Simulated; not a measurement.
Reaction (redistribution): `B[SiH](C)CF` + `[SiH3][SiH]1BO1` → `C[SiH]([SiH3])CF` + `B[SiH]1BO1`

Calculated with an electronic-structure code (gas phase, PBE0-D4/def2-TZVP geometries, no zero-point term in ΔE). CBS: MP2 limit from def2 TZ/QZ plus the TZ coupled-cluster correction, frozen cores. DFT in def2-TZVPP. One conformer a species, not always the lowest.

```tsv
level	ΔE (eV)
B2PLYP	-0.18
CCSD(T)/def2-TZVPP	-0.17
```

What does CCSD(T)/CBS give? (Estimate.)

Computed: -0.17 eV. The listed levels differ from it by -0.01, 0.00 eV.

Largest T1 diagnostic among the species: 0.021, so the coupled-cluster value is less sure than usual.

From PBE to PBE0 (25 % exact exchange), in def2-TZVPP and without D4, ΔE moves by +0.07 eV. In def2-TZVPP, CCSD(T) changes the Hartree–Fock value by −0.11 eV (the triples alone add −0.03 eV) and MP2 changes it by −0.10 eV.

CCSD(T)/CBS has its own doubt, a few kJ/mol and more with outer-core shells, so smaller differences from it don't rank the levels.

Wall-clock times of runs on species here (8 to 14 atoms): PBE0-D4/def2-TZVPP single point (4 runs), 1.5 to 3.6 s each; CCSD(T)/def2-TZVPP single point (4 runs), 48 s to 4.1 min each. They ran on 2 to 4 threads of various AMD EPYC and Arm Neoverse processors. The hosts were shared, and the program was a development build.
